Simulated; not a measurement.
Species: H₆O₂Si₃, SMILES `O[Si@@]1([SiH3])O[SiH2]1` (charge 0, multiplicity 1).

Q: Give a relaxed geometry from B3LYP-D3(BJ)/def2-TZVP.

A: Several could match; the one computed here: the end point of this relaxation (other conformers can exist; outside a Z-matrix the atoms follow the SMILES, hydrogens last).
Z-matrix (Å, degrees):
```
Si
O 1 1.6441
H 2 0.9619 1 118.95
O 1 1.6862 2 115.91 3 -47.48
Si 4 1.7133 1 81.27 2 116.18
H 5 1.4811 4 113.62 1 119.03
H 5 1.4824 6 109.28 4 -126.62
Si 1 2.3368 2 106.37 3 -177.80
H 8 1.4813 1 107.87 2 -179.62
H 8 1.4813 9 109.31 1 -119.07
H 8 1.4823 9 109.59 10 -120.01
```
